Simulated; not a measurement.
Gas-phase electronic energies from the program, PBE0-D4/def2-TZVP geometries. CCSD(T)/CBS adds triple-zeta CCSD(T) − MP2 to the extrapolated MP2 energy (def2 sets, frozen cores). Double bonds are as drawn, so ΔE can hold a change between cis and trans. Functionals use def2-TZVPP. One conformer a species, not always the lowest.

Reaction (formal exchange of groups at the Al–F bond): `[NH2][Al]([F])[Cl]` + `C/C=C\C[SiH3]` → `[NH2][Al]([Cl])[CH2][SiH3]` + `C/C=C\F`

CCSD(T)/CBS gives +202.4 kJ/mol.

(1) Another level gave +188.3 kJ/mol. Which?
A. CCSD(T)/def2-TZVPP
B. r2SCAN/def2-TZVPP
C. PBE-D4/def2-TZVPP
D. PBE0/def2-TZVPP

Largest T1 diagnostic among the species: 0.011.

Answers

(1) B. r2SCAN 188.3, PBE-D4 180.0, CCSD(T)/def2-TZVPP 198.5, PBE0 184.3 kJ/mol.

The D4 term adds +3.2 kJ/mol with B3LYP and +1.6 kJ/mol with PBE0; it sums over pairs of atoms, weighted by their polarisabilities, and B3LYP, whose exchange is more repulsive, gets the larger term. From PBE to PBE0 (25 % exact exchange), in def2-TZVPP and without D4, ΔE moves by +6.3 kJ/mol.

B3LYP here is the variant with VWN-RPA as its local correlation; programs differ in this.

CCSD(T)/CBS has its own doubt, a few kJ/mol and more with outer-core shells, so smaller differences from it don't rank the levels.

Wall times of runs on species here (6 to 15 atoms): PBE-D4/def2-TZVPP single point (4 runs), 1.9 to 3.6 s each; CCSD(T)/def2-TZVPP single point (4 runs), 33 s to 6.8 min each. They ran on 2 to 4 threads of Arm Neoverse V1 or Intel Xeon at 2.6 GHz (where recorded). Some hosts were shared with other jobs. The program was a development build.
